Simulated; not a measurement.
```yaml
crystal:
  periodic: [false, false, false]
  atoms:
    - {symbol: W, position_ang: [-1.475345, 0.863320, -1.038943]}
    - {symbol: N, position_ang: [-1.413940, -0.057968, 0.530134]}
    - {symbol: C, position_ang: [-1.413009, -0.282148, 1.942696]}
    - {symbol: C, position_ang: [-0.255656, 0.514487, 2.586251]}
    - {symbol: C, position_ang: [-1.248056, -1.792681, 2.207891]}
    - {symbol: C, position_ang: [-2.771932, 0.214103, 2.500801]}
    - {symbol: H, position_ang: [-0.370211, 1.598193, 2.386290]}
    - {symbol: H, position_ang: [-0.241513, 0.354289, 3.683566]}
    - {symbol: H, position_ang: [0.717106, 0.185753, 2.170251]}
    - {symbol: H, position_ang: [-1.258027, -1.999936, 3.297073]}
    - {symbol: H, position_ang: [-2.069125, -2.362882, 1.731104]}
    - {symbol: H, position_ang: [-0.287263, -2.155358, 1.791612]}
    - {symbol: H, position_ang: [-2.901779, 1.297025, 2.304595]}
    - {symbol: H, position_ang: [-3.611348, -0.333015, 2.028983]}
    - {symbol: H, position_ang: [-2.809592, 0.045904, 3.596381]}
    - {symbol: N, position_ang: [0.314277, 0.743470, -1.356244]}
    - {symbol: C, position_ang: [1.536021, 0.225631, -1.888641]}
    - {symbol: C, position_ang: [2.167568, -0.663063, -0.784592]}
    - {symbol: C, position_ang: [2.476671, 1.404345, -2.220623]}
    - {symbol: C, position_ang: [1.251590, -0.620186, -3.148684]}
    - {symbol: H, position_ang: [1.481328, -1.489195, -0.513095]}
    - {symbol: H, position_ang: [3.120371, -1.093460, -1.153983]}
    - {symbol: H, position_ang: [2.377105, -0.064476, 0.123683]}
    - {symbol: H, position_ang: [3.446786, 1.027718, -2.603048]}
    - {symbol: H, position_ang: [2.023852, 2.056398, -2.993220]}
    - {symbol: H, position_ang: [2.664289, 2.017600, -1.317690]}
    - {symbol: H, position_ang: [0.579480, -1.467255, -2.905876]}
    - {symbol: H, position_ang: [0.763227, -0.001527, -3.927888]}
    - {symbol: H, position_ang: [2.194885, -1.026101, -3.567045]}
    - {symbol: F, position_ang: [-1.844157, 2.619313, -1.713585]}
    - {symbol: F, position_ang: [-3.143604, 0.241714, -1.748173]}
basis:
  gaussian: {orbitals: def2-TZVP, initial_orbitals: start.molden}
magnetization: {spin_polarized: true, initial_magnetization: 2}
hamiltonian: {xc: pbe0, dispersion: d4}
scf: {omitted_lower_state_checks: [starts]}
output: {orbitals: {seedname: orbitals}}
```

The file start.molden holds the orbitals of an earlier run on this structure, at another level or in another basis.

```sh
$ dft run in.yaml --threads 4 --pin off --events-out ev --progress --plain --max-ram 6963MiB
```

(1) Does this run fit into the memory that it is given?

## Answers

(1) No. It has 520 basis functions, and the program plans for 9 GiB where 7 GiB are given.

Time and hardware: the PBE0-D4/def2-TZVP single point behind this (31 atoms in its input) lasted 16 s of wall time on 4 threads of Arm Neoverse V1. The host was shared with other jobs. The program was a development build.
